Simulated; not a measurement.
`FCS[SiH2]Cl` + `[SiH3][SbH2]` → `FCS[SiH3]` + `Cl[SiH2][SbH2]`  (redistribution)

Isolated molecules relaxed with PBE0-D4/def2-TZVP; ΔE leaves out vibrations. CCSD(T)/CBS adds triple-zeta CCSD(T) − MP2 to the extrapolated MP2 energy (def2 sets, frozen cores). DFT in def2-TZVPP. B3LYP here is the variant with VWN-RPA as its local correlation; programs differ in this. def2 core potentials past Kr. For Sb outer-core shells are correlated without core-valence functions, which leaves a few kJ/mol of doubt a bond. One conformer a species, not always the lowest.

`FCS[SiH2]Cl`:

Z-matrix (Å, degrees):
```
C
S 1 1.807
F 1 1.370 2 112.4
H 1 1.091 2 110.4 3 -121.4
H 1 1.091 2 106.1 3 118.9
Si 2 2.124 1 100.0 3 72.8
Cl 6 2.056 2 111.1 1 59.5
H 6 1.478 2 105.4 1 178.0
H 6 1.477 2 112.3 1 -59.5
```

`[SiH3][SbH2]`:

Cartesian coordinates in Å:
```
Si 0.606 -0.582 0.446
Sb -1.019 1.376 0.057
H 0.081 -1.424 1.554
H 1.925 -0.031 0.856
H 0.788 -1.428 -0.761
H -2.127 0.338 -0.727
H -0.255 1.751 -1.425
```

`FCS[SiH3]`:

```xyz
9

F    -0.805    0.122   -1.934
C    -0.370    1.060   -1.030
S    -0.917    0.709    0.651
Si    0.328   -0.977    1.083
H     0.720    1.099   -1.078
H    -0.798    2.027   -1.299
H     0.233   -1.178    2.548
H    -0.114   -2.204    0.378
H     1.723   -0.658    0.681
```

`Cl[SiH2][SbH2]`:

Cartesian coordinates in Å:
```
Cl 0.194 2.075 0.776
Si -0.728 0.248 0.538
Sb 0.604 -1.374 -0.944
H -0.906 -0.341 1.889
H -2.062 0.496 -0.063
H 0.861 -0.131 -2.086
H 2.037 -0.973 -0.109
```

Problem. Is it downhill or uphill in electronic energy at CCSD(T)/CBS, and by how much? (Best estimate.)

Solution. Computed: Uphill: ΔE = +0.09 eV.

Problem. What do these levels give: r2SCAN-D4, ωB97X-V, B2PLYP, B3LYP, HF/def2-TZVPP, MP2/def2-TZVPP, SCS-MP2/def2-TZVPP, CCSD/def2-TZVPP, HF/def2-QZVPP, MP2/def2-QZVPP, MP2/CBS(def2), CCSD/CBS(def2)? (An estimate is asked.)

Solution. Computed: r2SCAN-D4 0.11, ωB97X-V 0.10, B2PLYP 0.09, B3LYP 0.09, HF/def2-TZVPP 0.08, MP2/def2-TZVPP 0.10, SCS-MP2/def2-TZVPP 0.09, CCSD/def2-TZVPP 0.10, HF/def2-QZVPP 0.08, MP2/def2-QZVPP 0.09, MP2/CBS(def2) 0.09, CCSD/CBS(def2) 0.09 eV.

Largest T1 diagnostic among the species: 0.014.

Wall-clock times of runs on species here (7 to 9 atoms): PBE0-D4/def2-TZVPP single point (4 runs), 2.4 to 3.9 s each on 2 to 4 threads; r2SCAN-D4/def2-TZVPP single point (4 runs), 3.6 to 6.5 s each on 2 to 4 threads; wB97X-V/def2-TZVPP single point (4 runs), 6.5 to 11 s each on 2 to 4 threads; MP2/def2-QZVPP single point (3 runs), 17 to 24 s each on 2 to 4 threads; CCSD(T)/def2-TZVPP single point (4 runs), 30 s to 2.3 min each on 2 to 4 threads; PBE0-D4/def2-TZVP vibrational analysis (3 runs), 92 s to 2.3 min each on 2 threads. The processor was Arm Neoverse V1 (where recorded). Some hosts were shared, so the times are rough. The program was a development build.
